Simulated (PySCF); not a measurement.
C4H10N, SMILES CC[N]CC, multiplicity 2. Geometry optimised at TPSSh-D3(BJ)/def2-SVP. The isomer is the one that the SMILES or the coordinates give; other isomers of the formula were not compared. One conformer was computed; it need not be the lowest.

Computed equilibrium geometry at TPSSh-D3(BJ)/def2-SVP (PySCF confirms it by a frequency run) as bond lengths and angles, and its point group (one conformer of several):
point group C2v.
Atoms: C1 C2 N3 C4 C5 H6 H7 H8 H9 H10 H11 H12 H13 H14 H15. Bonds (Å): C1–C2 1.525, C1–H6 1.101, C1–H7 1.101, C1–H8 1.101, C2–N3 1.440, C2–H9 1.113, C2–H10 1.113, N3–C4 1.440, C4–C5 1.525, C4–H11 1.113, C4–H12 1.113, C5–H13 1.101, C5–H14 1.101, C5–H15 1.101. Angles (°): C2–C1–H6 110.4, C2–C1–H7 110.4, C2–C1–H8 111.1, H6–C1–H7 107.8, H6–C1–H8 108.5, H7–C1–H8 108.5, C1–C2–N3 111.9, C1–C2–H9 110.4, C1–C2–H10 110.4, N3–C2–H9 109.6, N3–C2–H10 109.6, H9–C2–H10 104.7, C2–N3–C4 113.2, N3–C4–C5 111.9, N3–C4–H11 109.6, N3–C4–H12 109.6, C5–C4–H11 110.4, C5–C4–H12 110.4, H11–C4–H12 104.7, C4–C5–H13 110.4, C4–C5–H14 110.4, C4–C5–H15 111.1, H13–C5–H14 107.8, H13–C5–H15 108.5, H14–C5–H15 108.5.
Charge 0, spin multiplicity 2.
